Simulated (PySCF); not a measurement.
## Electron correlation in Rf⁹⁶⁺ (rutherfordium, charge +96)

[He] 2s2 2p4, high-spin 3P determinant. Computed with PySCF 2.14 in an uncontracted even-tempered set (17 s from 91 bohr⁻², ratio 2.2; 10 p from 120 bohr⁻², ratio 2.2; 5 d from 450 bohr⁻², ratio 2.4; 5 f from 670 bohr⁻², ratio 2.4; 4 g from 1000 bohr⁻², ratio 2.4), with no relativity, point nucleus. Frozen: nothing; 8 electrons correlated; the 11 highest virtual orbitals of each spin left out.

MP2 pair energies summed by pair of shells (mhartree):

```csv
pair,energy,share (%)
2s-2p,-93.16,33.9
2p-2p,-86.88,31.6
1s-1s,-36.65,13.3
1s-2p,-34.76,12.6
2s-2s,-13.48,4.9
1s-2s,-10.25,3.7
```

Total MP2 correlation energy: -275.19 mhartree.

At this charge a non-relativistic calculation is a model, useful for the Z dependence of the correlation energy.

Spin-orbit coupling is strong in this species, so the high-spin LS determinant is a model state.
